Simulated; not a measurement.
As4+, configuration [Ar] 3d9.5 4s1 4f0.5 (fractional occupations, a model configuration). Method: Dirac Kohn-Sham, PBEsol, spin-unpolarised, spherical densities, finite nucleus; open shells fill j = l - 1/2 first; Fermi nuclear charge, rms radius 4.0968 fm; computed with a radial shooting solver on a logarithmic mesh with Libxc functionals.

Unscreened Slater integrals over Kohn-Sham orbitals (cm^-1). Large and small components are both included. Empty in this configuration: 4p1/2.

| integral | value |
|---|---|
| F0(4f5/2,4f5/2) | 55760 |
| F2(4f5/2,4f5/2) | 30237 |
| F4(4f5/2,4f5/2) | 19947 |
| F0(4f5/2,4s1/2) | 68883 |
| G3(4f5/2,4s1/2) | 11955 |
| F0(4f5/2,3d5/2) | 70776 |
| F2(4f5/2,3d5/2) | 6106.3 |
| F4(4f5/2,3d5/2) | 1709.2 |
| G1(4f5/2,3d5/2) | 1783.3 |
| G3(4f5/2,3d5/2) | 1010.0 |
| G5(4f5/2,3d5/2) | 688.72 |
| F0(4f5/2,3d3/2) | 70779 |
| F2(4f5/2,3d3/2) | 6042.1 |
| G1(4f5/2,3d3/2) | 1748.0 |
| G3(4f5/2,3d3/2) | 989.79 |
| F0(4f5/2,4p1/2) | 67981 |
| G2(4f5/2,4p1/2) | 18767 |
| F0(4s1/2,4s1/2) | 121060 |
| F0(4s1/2,3d5/2) | 152460 |
| G2(4s1/2,3d5/2) | 15334 |
| F0(4s1/2,3d3/2) | 152580 |
| G2(4s1/2,3d3/2) | 15174 |
| F0(4s1/2,4p1/2) | 114130 |
| G1(4s1/2,4p1/2) | 77569 |
| F0(3d5/2,3d5/2) | 308080 |
| F2(3d5/2,3d5/2) | 146380 |
| F4(3d5/2,3d5/2) | 91842 |
| F0(3d5/2,3d3/2) | 309020 |
| F2(3d5/2,3d3/2) | 146780 |
| G2(3d5/2,3d3/2) | 146530 |
| G4(3d5/2,3d3/2) | 91939 |
| F0(3d5/2,4p1/2) | 138810 |
| G3(3d5/2,4p1/2) | 11167 |
| F0(3d3/2,3d3/2) | 309970 |
| F2(3d3/2,3d3/2) | 147190 |
| F0(3d3/2,4p1/2) | 138900 |
| G1(3d3/2,4p1/2) | 12074 |
| F0(4p1/2,4p1/2) | 108450 |

Time and hardware: the calculation behind this took 0.14 s of wall time on one thread (processor not recorded).
